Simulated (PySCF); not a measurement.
## Orbital energies, ionisation energy and electron affinity

C4H9B.
Z-matrix (Å and degrees, PBE0-D3(BJ)/def2-SVP geometry), rows numbered from 1:
```
C 
C   1  1.3484
C   2  1.5036  1  121.23
B   2  1.5583  1  117.27  3   179.45
C   4  1.5639  2  124.45  1   179.84
H   1  1.0978  2  122.47  3    -0.03
H   1  1.0942  2  120.79  3  -179.96
H   3  1.1027  2  110.98  1   118.79
H   3  1.1006  2  112.46  1    -2.17
H   3  1.1024  2  111.16  1  -123.40
H   4  1.2159  2  116.99  1     1.66
H   5  1.1023  4  111.87  2   138.22
H   5  1.0998  4  115.80  2    11.98
H   5  1.1079  4  106.74  2  -107.70
```

Level: PBE0/def2-SVPD (PySCF). Frontier orbitals with their largest atomic shares (Löwdin; up to four atoms above 4 %):

```csv
orbital,ε (eV),main atoms
HOMO−3,-10.25,"C3 29 %, C1 22 %, C2 12 %, H7 11 %"
HOMO−2,-8.89,"C5 30 %, B4 30 %, H11 10 %, C1 8 %"
HOMO−1,-8.57,"B4 27 %, C2 22 %, H11 15 %, C3 10 %"
HOMO,-7.72,?
LUMO,-1.52,"B4 31 %, C1 26 %, C2 18 %, C5 8 %"
LUMO+1,0.59,"B4 37 %, C3 11 %, C5 9 %, C1 7 %"
LUMO+2,1.29,"C2 26 %, B4 19 %, C1 12 %, H11 7 %"
```

Task: What vertical ionisation energy does ΔSCF give, and how far is −ε(HOMO) from it?

Result: ΔSCF: 9.78 eV (944 kJ/mol; threshold wavelength 127 nm); ⟨S²⟩ of the doublet left behind is 0.753, against 0.75 for a pure doublet. −ε(HOMO) is 7.72 eV, 2.06 eV below it. In exact Kohn–Sham theory the two would be equal; PBE0 (global hybrid, 25 % exact exchange) falls short of its own ΔSCF value by 21 %. Holes in the HOMO−1 and HOMO−2 were tried too where these lie within 1.2 eV of the HOMO; the lowest converged state counts.

Task: On which atoms does the HOMO lie?

Result: C1 (terminal =CH2 carbon) 35 %, C2 (fully substituted alkene carbon) 34 %, C3 (allylic carbon) 9 %, B4 (three-coordinate boron) 7 %, so no atom holds as much as 40 %. The HOMO−1 lies 0.85 eV lower.

Task: And the vertical electron affinity, the fundamental gap, Mulliken's electronegativity and the hardness (with the factor ½)?

Result: EA = -0.25 eV by ΔSCF (−ε(LUMO) = 1.52 eV); a negative value means that the added electron isn't bound at this geometry and level, and the number then depends on the basis. IE − EA = 10.03 eV against an orbital gap of 6.20 eV; (IE + EA)/2 = 4.76 eV; (IE − EA)/2 = 5.01 eV.

Task: What total energies stand behind the ΔSCF value?

Result: E(N) = -182.30966 Eh and E(N − 1) = -181.95008 Eh at the same geometry, 0.35958 Eh apart. With one more electron, E(N + 1) = -182.30051 Eh.

Task: How many of the 10 lowest singlet excitations (vertical TDDFT, same level) lie below the ionisation energy?

Result: All 10; they run from 5.32 to 8.16 eV.

Task: What kinetic energy would electrons from this vertical process carry with He I light (21.218 eV)?

Result: 21.22 − 9.78 = 11.44 eV.

The structure is a single PBE0-D3(BJ)/def2-SVP conformer in the gas phase; no vibrational or solvent corrections.

Time and hardware: the TDDFT PBE0/def2-SVPD run behind this (14 atoms in its input) took 1.8 min on one thread of Arm Neoverse V2, with a peak memory of 0.82 GiB. The host was shared, so the time is rough.
